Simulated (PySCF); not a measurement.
Input of a run (PBE0-D3(BJ)/def2-SVP geometry optimisation, gas phase (PySCF 2.14.0)), started from a GFN2-xTB structure with every atom displaced at random (by about 0.01 Å):
```
{"job": {"xc": "PBE0", "basis": "def2-SVP", "d3": "d3bj", "grid": 1, "shake": 0.01, "kind": "geom"}, "charge": 0, "multiplicity": 1}
O      0.746310    -1.309090     1.703860
C      0.528680    -0.684050     0.667750
Si     1.754180     0.665670     0.060110
C     -0.670230    -0.948820    -0.173240
C     -1.585040     0.282660    -0.257480
F     -0.943650     1.296520    -0.937300
H      1.339490     1.936400     0.634230
H      3.091530     0.280910     0.595070
H      1.761340     0.682130    -1.371770
H     -1.283780    -1.771020     0.276610
H     -0.391850    -1.228500    -1.167950
H     -2.506980     0.086290    -0.779910
H     -1.834180     0.694010     0.739710
```

Output (energies in Eh, forces in Eh/bohr):
```
step   0  E = -582.31066098  max force = 0.040031
step   1  E = -582.31598296  max force = 0.008014
step   2  E = -582.31635199  max force = 0.002121
step   3  E = -582.31642657  max force = 0.002016
step   4  E = -582.31646795  max force = 0.000804
step   5  E = -582.31649439  max force = 0.000815
step   6  E = -582.31651366  max force = 0.001051
step   7  E = -582.31652076  max force = 0.000512
step   8  E = -582.31652144  max force = 0.000187
optimisation converged
```

Q: Summarise the run.

A: The energy falls by 0.159 eV over 9 energy and gradient evaluations, the largest force component goes from 0.0400 to 1.9e-04 Eh/bohr, and the atoms move by 0.113 Å rms after alignment. The bond that changes most is Si3–H9 (SiH3 silicon to Si–H hydrogen), which lengthens by 0.060 Å. Bonds longer at the end by more than 0.005 Å: 6 of 12; shorter: 3. Among the angles that change most is C2–Si3–H9, from 109.1° to 112.5°. The energy never rose by more than 1e-6 Eh on the way. The first step brought 91 % of the lowering.

Q: What are the final bond lengths?

A: O1=C2 1.210 Å, C2–Si3 1.946 Å, C2–C4 1.517 Å, C4–C5 1.515 Å, C5–F6 1.378 Å, Si3–H7 1.491 Å, Si3–H8 1.491 Å, Si3–H9 1.492 Å, C4–H10 1.102 Å, C4–H11 1.103 Å, C5–H12 1.102 Å, C5–H13 1.103 Å. Numbering counts from 1 in the input's order; the species is `O=C([SiH3])CCF`.

The run used 123 basis functions and 62 SCF cycles in all. Hardware: one thread of an Arm Neoverse V1, shared host with 32 logical CPUs at a one-minute load of 28. Cost: 75 s wall, 0.49 GiB resident at most.

No frequency check. One conformer, not necessarily the lowest.

The values belong to the conformer `[O:1]=[C:2]([SiH3:3])[CH2:4][CH2:5][F:6]`: O1–C2–C4–C5 112°, C2–C4–C5–F6 60°.
